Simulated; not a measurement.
Consider the substitution at a C–C bond: `CC(=N)[SeH]` + `N[SiH2]N` → `CN[SiH2]N` + `N=C[SeH]`.

Gas-phase electronic energies from the program, PBE0-D4/def2-TZVP geometries. CBS: MP2 limit from def2 TZ/QZ plus the TZ coupled-cluster correction, frozen cores. This one scheme is used for every species. Functionals use def2-TZVPP. For Se outer-core shells are correlated without core-valence functions, which leaves a few kJ/mol of doubt a bond. Scalar relativity is left out up to krypton. One conformer a species, not always the lowest.

```csv
species,RPA@PBE/def2-TZVPP energy (Eh)
`CC(=N)[SeH]`,-2534.21516
`N[SiH2]N`,-402.35442
`CN[SiH2]N`,-441.67082
`N=C[SeH]`,-2494.87465
```

(1) Work out ΔE.

Largest T1 diagnostic among the species: 0.012.

## Answers

(1) ΔE = (-441.67082) + (-2494.87465) − (-2534.21516) − (-402.35442) = 0.02411 Eh = +15.1 kcal/mol. CCSD(T)/CBS gives +17.2 kcal/mol.

Leaving LDA and LC-ωPBE aside and taking each functional with its dispersion term where it has one, the values, not all of them listed here, spread over 1.9 kcal/mol, from BLYP-D4 to r2SCAN-D4. LDA lies +1.0 kcal/mol from PBE without D4. At CCSD(T), def2-SVP lies −2.9 kcal/mol from the extrapolated value and def2-TZVPP −0.7 kcal/mol. In def2-TZVPP, CCSD(T) changes the Hartree–Fock value by +1.6 kcal/mol (the triples alone add +0.4 kcal/mol) and MP2 changes it by +3.0 kcal/mol.

Wall-clock times of runs on species here (6 to 12 atoms): BLYP-D4/def2-TZVPP single point (4 runs), 1.1 to 2 s each; PBE0-D4/def2-TZVPP single point (4 runs), 1.5 to 2.8 s each; PBE0-D4/def2-TZVP relaxation (4 runs), 13 to 18 s each; PBE0-D4/def2-TZVP vibrational analysis (4 runs), 45 to 99 s each. They ran on 2 to 4 threads of various AMD EPYC and Arm Neoverse processors. The hosts were shared, and the program was a development build.
